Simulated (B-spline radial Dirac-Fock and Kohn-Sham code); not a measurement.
**Relative photoemission cross sections at 4000 eV: 4d3/2, 4d5/2, Sm to Ra**

Method: a relativistic central-field model (Hartree-Slater potential of the initial state, Latter tail, multipole expansion of the photon field, Dirac-Fock thresholds). Computed with an atomic code on a B-spline grid. Cross sections are relative to C 1s, computed as 0.7121 kb at this energy; β is from the dipole term. Free atoms in their tabulated ground configurations, whose changes along a row show as steps; without correlation, outer binding energies come out low.

```csv
Z,element,σ 4d3/2,σ 4d5/2,β 4d5/2,binding 4d5/2 (eV)
62,Sm,5.43,7.53,1.19,137.4
63,Eu,5.92,8.20,1.21,143.8
64,Gd,6.50,8.99,1.21,158.0
65,Tb,6.99,9.65,1.23,156.8
66,Dy,7.55,10.4,1.24,163.3
67,Ho,8.15,11.2,1.24,169.9
68,Er,8.77,12.1,1.25,176.6
69,Tm,9.43,13.0,1.26,183.4
70,Yb,10.1,13.9,1.27,190.2
71,Lu,10.9,14.9,1.28,205.7
72,Hf,11.7,16.1,1.29,221.7
73,Ta,12.6,17.2,1.29,238.3
74,W,13.5,18.5,1.30,255.4
75,Re,14.5,19.8,1.31,273.1
76,Os,15.5,21.2,1.31,291.2
80,Hg,19.9,27.1,1.33,368.9
81,Tl,21.1,28.8,1.34,395.8
82,Pb,22.3,30.5,1.34,423.5
86,Rn,27.6,37.7,1.35,542.1
88,Ra,30.5,41.7,1.36,615.9
```
